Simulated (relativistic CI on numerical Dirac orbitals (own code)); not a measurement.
# Db95+: computed level list

These numbers are calculated, not measured: Dirac-Coulomb-Breit CI, separate exchange-only KLI orbitals for each configuration, a model potential for QED, unscaled Slater integrals (own radial code, finite nucleus).

Configuration list (outside the closed core 1s2): 2s²2p⁶, 2s²2p⁵3s, 2s²2p⁵3p, 2s²2p⁵3d, 2s2p⁶3s, 2s2p⁶3p, 2s²2p⁵4s, 2s²2p⁵4p, 2s2p⁶3d, 2s²2p⁵4d, 2s²2p⁵4f, 2s²2p⁴3s², 2s²2p⁴3s3p, 2s²2p⁵5s, 2s²2p⁴3s3d, 2s²2p⁵5p, 2s²2p⁴3p², 2s²2p⁵5d, 2s²2p⁵5f, 2s²2p⁵5g, 2s²2p⁴3p3d, 2s2p⁵3s², 2s²2p⁴3d², 2s2p⁶4s, 2s2p⁶4p, 2s2p⁶4d, 2s2p⁵3s3p, 2s2p⁶4f, 2s2p⁵3s3d, 2s2p⁵3p², 2s2p⁵3p3d, 2s2p⁶5s, 2s2p⁶5p, 2s2p⁶5d, 2s2p⁶5f, 2s2p⁶5g. Levels of other configurations are missing.

| No. | Configuration | Term | J | E (eV) | % | Next component (%) | Landé g |
| --- | --- | --- | --- | --- | --- | --- | --- |
| 1 | 2s²2p⁶ | ¹S | 0 | 0.0 | 100 |  |  |
| 2 | 2s²2p⁵3s | ³P° | 2 | 16387.0 | 100 |  | 1.434 |
| 3 | 2s²2p⁵3s | ¹P° | 1 | 16402.1 | 67 | 33 ³P° | 1.086 |
| 4 | 2s²2p⁵3p | ³D | 2 | 16652.9 | 50 | 33 ¹D | 1.099 |
| 5 | 2s²2p⁵3p | ³P | 1 | 16654.3 | 50 | 30 ³S | 1.424 |
| 6 | 2s²2p⁵3p | ³D | 3 | 18827.7 | 100 |  | 1.281 |
| 7 | 2s²2p⁵3p | ¹P | 1 | 18829.7 | 56 | 37 ³S | 1.277 |
| 8 | 2s²2p⁵3p | ³P | 2 | 18850.8 | 67 | 33 ¹D | 1.281 |
| 9 | 2s²2p⁵3p | ¹S | 0 | 18947.4 | 65 | 35 ³P |  |
| 10 | 2s²2p⁵3d | ³P° | 0 | 19078.9 | 100 |  |  |
| 11 | 2s²2p⁵3d | ³F° | 3 | 19085.7 | 53 | 40 ¹F° | 1.014 |
| 12 | 2s²2p⁵3d | ³P° | 1 | 19092.0 | 58 | 38 ³D° | 1.049 |
| 13 | 2s²2p⁵3d | ³D° | 2 | 19103.7 | 54 | 19 ¹D° | 1.017 |
| 14 | 2s²2p⁵3d | ³F° | 4 | 19511.3 | 100 |  | 1.204 |
| 15 | 2s²2p⁵3d | ¹D° | 2 | 19525.3 | 47 | 42 ³P° | 1.176 |
| 16 | 2s²2p⁵3d | ³D° | 3 | 19540.0 | 71 | 27 ¹F° | 1.197 |
| 17 | 2s²2p⁵3d | ¹P° | 1 | 19580.1 | 62 | 26 ³P° | 1.071 |
| 18 | 2s²2p⁵3s | ³P° | 0 | 24094.3 | 100 |  |  |
| 19 | 2s²2p⁵3s | ³P° | 1 | 24096.3 | 67 | 33 ¹P° | 1.252 |
| 20 | 2s²2p⁵3p | ³D | 1 | 24342.0 | 74 | 22 ¹P | 0.585 |
| 21 | 2s²2p⁵3p | ³P | 0 | 24441.8 | 65 | 34 ¹S |  |
| 22 | 2s²2p⁵4s | ³P° | 2 | 24452.9 | 100 |  | 1.439 |
| 23 | 2s²2p⁵4s | ¹P° | 1 | 24457.8 | 67 | 33 ³P° | 1.080 |
| 24 | 2s²2p⁵4p | ³D | 2 | 24559.7 | 50 | 33 ¹D | 1.105 |
| 25 | 2s²2p⁵4p | ³P | 1 | 24560.2 | 50 | 30 ³S | 1.419 |
| 26 | 2s2p⁶3s | ³S | 1 | 24950.6 | 100 |  | 1.919 |
| 27 | 2s2p⁶3s | ¹S | 0 | 25021.2 | 99 |  |  |
| 28 | 2s2p⁶3p | ³P° | 1 | 25217.5 | 67 | 33 ¹P° | 1.253 |
| 29 | 2s2p⁶3p | ³P° | 0 | 25222.5 | 100 |  |  |
| 30 | 2s²2p⁵4p | ³D | 3 | 25449.5 | 100 |  | 1.288 |
| 31 | 2s²2p⁵4p | ¹P | 1 | 25451.2 | 56 | 37 ³S | 1.285 |
| 32 | 2s²2p⁵4p | ³P | 2 | 25458.3 | 67 | 33 ¹D | 1.288 |
| 33 | 2s²2p⁵4p | ¹S | 0 | 25493.3 | 66 | 34 ³P |  |
| 34 | 2s²2p⁵4d | ³P° | 0 | 25545.0 | 100 |  |  |
| 35 | 2s²2p⁵4d | ³F° | 3 | 25547.0 | 53 | 40 ¹F° | 1.021 |
| 36 | 2s²2p⁵4d | ³P° | 1 | 25549.5 | 57 | 38 ³D° | 1.050 |
| 37 | 2s²2p⁵4d | ³D° | 2 | 25553.6 | 54 | 19 ¹D° | 1.024 |
| 38 | 2s²2p⁵4d | ³F° | 4 | 25731.1 | 100 |  | 1.212 |
| 39 | 2s²2p⁵4d | ¹D° | 2 | 25736.3 | 47 | 42 ³P° | 1.188 |
| 40 | 2s²2p⁵4d | ³D° | 3 | 25741.9 | 71 | 27 ¹F° | 1.206 |
| 41 | 2s²2p⁵4d | ¹P° | 1 | 25755.8 | 62 | 26 ³P° | 1.098 |
| 42 | 2s²2p⁵4f | ³G | 4 | 25779.3 | 53 | 43 ¹G | 0.997 |
| 43 | 2s²2p⁵4f | ³D | 1 | 25780.0 | 100 |  | 0.527 |
| 44 | 2s²2p⁵4f | ³F | 2 | 25783.6 | 50 | 42 ³D | 0.882 |
| 45 | 2s²2p⁵4f | ³F | 3 | 25785.2 | 50 | 23 ¹F | 0.964 |

Energies count from the lowest computed level; ° marks odd parity.

The mean weight of the leading LS term, summed over parents, in these 45 levels is 72 %, and that of the leading jj configuration (from the same eigenvectors) 100 %, so jj coupling describes them better and the LS labels are nominal.

At this charge energies of transitions that change n are usually good to better than 1 %, and those within a shell (Δn = 0) to a few per cent.

LS names give the leading component of a level, which can be under half, so a name can repeat, a term be missing and a line seem to break the LS rules.

The calculation behind this took 2.4 s (wall time) on one thread (processor not recorded).
